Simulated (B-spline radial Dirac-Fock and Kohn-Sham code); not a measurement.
The computed values come from a B-spline atomic structure program: Dirac-Fock ΔSCF + Breit + QED. Free atoms and ions in their tabulated ground configurations, energies from the vacuum level.

Question: Order these levels by binding energy, lowest first.
A. Bh⁷⁺ 4f5/2
B. Xe⁴⁺ 3d5/2
C. Hs 5p1/2
D. I 3d5/2
E. Te⁶⁺ 3p3/2
F. K⁷⁺ 2s

Answer: F (529.6 eV), C (565.4 eV), D (628.2 eV), B (726.7 eV), E (908.2 eV), A (923.0 eV).

Question: Order these levels by binding energy, lowest first.
A. Pm³⁺ 2p1/2
B. Co²⁺ 1s
C. Ho 2p1/2
D. Ce⁺ 2p3/2
E. Ce⁴⁺ 2s
F. Lr⁶⁺ 3s

Answer: D (5737.4 eV), E (6613.1 eV), A (7052.4 eV), B (7743.8 eV), F (8033.5 eV), C (8919.5 eV).
